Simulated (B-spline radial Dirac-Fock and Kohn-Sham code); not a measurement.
# Scattering functions of Gd³⁺

System: Gd³⁺, configuration [Xe] 4f5 5d2 (not the ground configuration).

The run's input, task.json:

```json
{"items": [{
  "Z": 64,
  "q": 3,
  "cfg": [[1, 0, 2], [2, 0, 2], [2, 1, 6], [3, 0, 2], [3, 1, 6], [3, 2, 10], [4, 0, 2], [4, 1, 6], [4, 2, 10], [4, 3, 5], [5, 0, 2], [5, 1, 6], [5, 2, 2]],
  "A": 158,
  "rrms": 5.1569,
  "do": ["scatter"],
  "s": [0.0, 0.05, 0.1, 0.15, 0.2, 0.25, 0.3, 0.35, 0.4, 0.45, 0.5, 0.6, 0.7, 0.8, 0.9, 1.0, 1.1, 1.2, 1.4, 1.6, 1.8, 2.0, 2.5, 3.0, 3.5, 4.0, 5.0, 6.0],
  "pz": [0, 0.1, 0.2, 0.3, 0.4, 0.5, 0.6, 0.8, 1.0, 1.2, 1.4, 1.6, 1.8, 2.0, 2.5, 3.0, 4.0, 5.0, 7.0, 10.0, 15.0, 20.0, 30.0, 40.0, 60.0, 100.0],
  "hv_scatter": [1000, 2000, 5000, 20000, 30000, 50000, 100000, 1000000]
}]}
```

Launch: `python xray_run.py task.json out`

Calculated with a radial finite-basis atomic code, using Dirac-Fock orbitals of the configuration average with a finite nucleus. f₀ is the Fourier transform of the spherical electron density, S the Waller-Hartree incoherent function, and s = sin θ/λ. The electron scattering factor follows from the Mott-Bethe formula f_e = 0.023934 Å⁻¹·(Z − f₀)/s².

```tsv
s (Å⁻¹)	f₀	S	f_e (Å)
0	61.000	0.000	–
0.05	60.281	0.751	35.600
0.1	58.282	2.672	13.686
0.15	55.389	5.111	9.160
0.2	52.054	7.602	7.148
0.25	48.647	9.989	5.879
0.3	45.404	12.260	4.945
0.35	42.436	14.415	4.213
0.4	39.770	16.426	3.625
0.45	37.381	18.267	3.146
0.5	35.227	19.930	2.755
0.6	31.459	22.806	2.163
0.7	28.223	25.299	1.748
0.8	25.425	27.584	1.443
0.9	23.041	29.723	1.210
1	21.056	31.731	1.028
1.1	19.432	33.611	0.882
1.2	18.108	35.359	0.763
1.4	16.082	38.423	0.585
1.6	14.487	40.913	0.463
1.8	13.042	42.924	0.376
2	11.658	44.587	0.313
2.5	8.636	47.820	0.212
3	6.619	50.246	0.153
3.5	5.486	52.134	0.114
4	4.828	53.633	0.089
5	3.897	55.820	0.058
6	3.058	57.258	0.041
```

f₀ starts at the number of electrons, 61, and has fallen to half at s ≈ 0.63 Å⁻¹. The sum of ⟨r²⟩ over the electrons is 39.76 bohr². For an ion f_e diverges as s goes to zero, because of the net charge.
